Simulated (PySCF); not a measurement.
Ga2H6, neutral, multiplicity 1. Atoms are numbered in the order given.

```xyz
8

Ga     0.0000     0.0000     1.3032
Ga     0.0000     0.0000    -1.3032
H      1.1881     0.0000     0.0000
H      0.0000     1.4205     1.9521
H      0.0000    -1.4205     1.9521
H     -1.1881     0.0000     0.0000
H      0.0000     1.4205    -1.9521
H      0.0000    -1.4205    -1.9521
```
Charge 0, spin multiplicity 1.

The structure is a stationary point at PBE-D3(BJ)/def2-TZVP. The isomer is the one that the SMILES or the coordinates give; other isomers of the formula were not compared.

Method: PBE-D3(BJ)/def2-TZVP (PySCF).

Frequencies are harmonic and unscaled.

**Question.** Give all harmonic wavenumbers and intensities. (An estimate is asked for; the answer gives what the named calculation found.)

**Answer.** 
| mode | ν (cm⁻¹) | IR (km/mol) | moving atoms (share of kinetic energy) |
|---|---|---|---|
| 1 | 204 | 4.1 | H 100 % |
| 2 | 223 | 0.0 | Ga 98 % |
| 3 | 403 | 0.0 | H 93 % |
| 4 | 443 | 0.0 | H 100 % |
| 5 | 465 | 0.0 | H 93 % |
| 6 | 624 | 100.9 | H 98 % |
| 7 | 644 | 454.1 | H 97 % |
| 8 | 702 | 0.0 | H 99 % |
| 9 | 721 | 103.6 | H 98 % |
| 10 | 722 | 0.0 | H 100 % |
| 11 | 1246 | 181.9 | H 98 % |
| 12 | 1292 | 0.0 | H 100 % |
| 13 | 1295 | 840.7 | H 99 % |
| 14 | 1474 | 0.0 | H 100 % |
| 15 | 1955 | 120.0 | H 100 % |
| 16 | 1959 | 0.0 | H 100 % |
| 17 | 1974 | 0.0 | H 98 % |
| 18 | 1981 | 326.7 | H 98 % |
